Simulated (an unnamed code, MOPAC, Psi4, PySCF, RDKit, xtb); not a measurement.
Noncovalent pair: CH2O (SMILES C=O) (first 4 atoms) with GeH4 (SMILES [GeH4]); geometry from B3LYP-D3(BJ)/def2-TZVP, rigid monomers moved along the line of their centres of mass till O2···Ge5 is 3.74 Å.
(charge 0, multiplicity 1):
```xyz
9

C      0.392    -0.276    -0.191
O      0.827     0.520     0.594
H     -0.252    -1.118     0.128
H      0.612    -0.209    -1.273
Ge    -0.253    -0.252     4.095
H     -0.819    -1.227     3.049
H     -0.740     1.171     3.802
H      1.279    -0.312     4.091
H     -0.771    -0.687     5.479
```

| level | interaction energy (kJ/mol) | minus MP2/CBS(aug-cc-pVDZ, aug-cc-pVTZ) + ΔCCSD(T)/aug-cc-pVDZ | cost |
|---|---|---|---|
| UFF | -3.0 | 2.7 | - |
| GFN-FF | -2.9 | 2.9 | - |
| AM1 | 1.2 | 7.0 | - |
| PM3 | 5.2 | 11.0 | - |
| PM6 | -0.6 | 5.2 | - |
| PM7 | -2.4 | 3.4 | - |
| GFN1-xTB | -23.8 | -18.0 | - |
| GFN2-xTB | -9.2 | -3.4 | - |
| HF/STO-3G (no counterpoise) | -1.0 | 4.8 | - |
| HF/3-21G (no counterpoise) | -12.8 | -7.1 | - |
| HF/6-31G* | -1.4 | 4.4 | - |
| HF/6-31G* (no counterpoise) | -5.0 | 0.8 | - |
| HF/aug-cc-pVDZ | -2.2 | 3.6 | - |
| HF/aug-cc-pVTZ | -2.1 | 3.6 | - |
| PBE/def2-TZVPPD | -3.4 | 2.4 | ×1 |
| PBE-D3(BJ)/def2-TZVPPD | -6.1 | -0.4 | ×1 |
| BP86/6-31G* (no counterpoise) | -4.0 | 1.8 | - |
| r2SCAN/def2-TZVPPD | -4.1 | 1.6 | ×2 |
| r2SCAN-D3(BJ)/def2-TZVPPD | -5.4 | 0.4 | ×2 |
| r2SCAN-D4/def2-TZVPPD | -5.2 | 0.5 | ×2 |
| B3LYP/3-21G (no counterpoise) | -15.3 | -9.5 | - |
| B3LYP/6-31G* | -0.6 | 5.2 | - |
| B3LYP/6-31G* (no counterpoise) | -6.2 | -0.4 | - |
| B3LYP/def2-TZVPPD | -1.5 | 4.3 | ×1 |
| B3LYP-D3(BJ)/def2-TZVPPD | -5.8 | 0.0 | ×1 |
| B3LYP-D4/def2-TZVPPD | -5.6 | 0.2 | ×1 |
| PBE0-D4/def2-TZVPPD | -5.9 | -0.1 | ×1 |
| M06-2X/6-31G* (no counterpoise) | -9.1 | -3.4 | - |
| wB97X-V/def2-TZVPPD | -5.8 | -0.1 | ×3 |
| wB97M-V/def2-TZVPPD | -5.6 | 0.2 | ×4 |
| MP2/6-31G* | -2.4 | 3.4 | - |
| MP2/6-31G* (no counterpoise) | -8.5 | -2.7 | - |
| MP2/aug-cc-pVDZ | -5.3 | 0.5 | - |
| MP2/aug-cc-pVTZ | -5.6 | 0.2 | ×1 |
| MP2/CBS(aug-cc-pVDZ, aug-cc-pVTZ) | -5.7 | 0.1 | - |
| SCS-MP2/aug-cc-pVDZ | -4.5 | 1.3 | - |
| SCS-MP2/aug-cc-pVTZ | -4.7 | 1.1 | - |
| CCSD/aug-cc-pVDZ | -4.9 | 0.9 | - |
| MP2/CBS(aug-cc-pVDZ, aug-cc-pVTZ) + ΔCCSD(T)/aug-cc-pVDZ | -5.8 | 0.0 | ×6 |
| SAPT0/aug-cc-pVDZ | -6.2 | -0.4 | - |

 The comparison column counts from a level with limits of its own.

The rows run from -23.8 (GFN1-xTB) to 5.2 kJ/mol (PM3). From aug-cc-pVDZ to aug-cc-pVTZ MP2 changes by -0.3. The dispersion term adds -2.7 in PBE-D3(BJ), -1.3 in r2SCAN-D3(BJ), -1.1 in r2SCAN-D4. The 5 functionals in def2-TZVPPD without D3 or D4 span 4.4, from wB97X-V to B3LYP.

Monomers are frozen at their geometry in the pair; levels with a basis set take the counterpoise correction. Rows marked so take none. RDKit's UFF carries no charges.

Cores are frozen in the correlated methods. Filled d and f shells under p-block atoms count as core. CBS(a, b) extrapolates the correlation energy as X⁻³ and adds the Hartree–Fock energy of set b. Rows in 3-21G, 6-31G*, STO-3G carry no dispersion term and start afresh at each structure (6-31G* with six Cartesian d functions); the Pople sets are all-electron and without relativity. MP2/6-31G* freezes PySCF's default core, which leaves 3d correlated. The state reached by AM1, PM3, PM6, PM7 isn't checked; PM7 holds dispersion and hydrogen-bond terms.

Programs: the unnamed code with Gaussian orbitals; MOPAC for AM1, PM3, PM6, PM7 (differences of heats of formation); Psi4 for SAPT; PySCF for 3-21G rows, 6-31G* rows, STO-3G rows, the dispersion terms; RDKit for the force fields; xtb for the GFN methods.

Costs are rough ratios of core time to PBE/def2-TZVPPD (about 12 s over the structures, on one shared machine); a dash marks a level with no comparable run of its own.
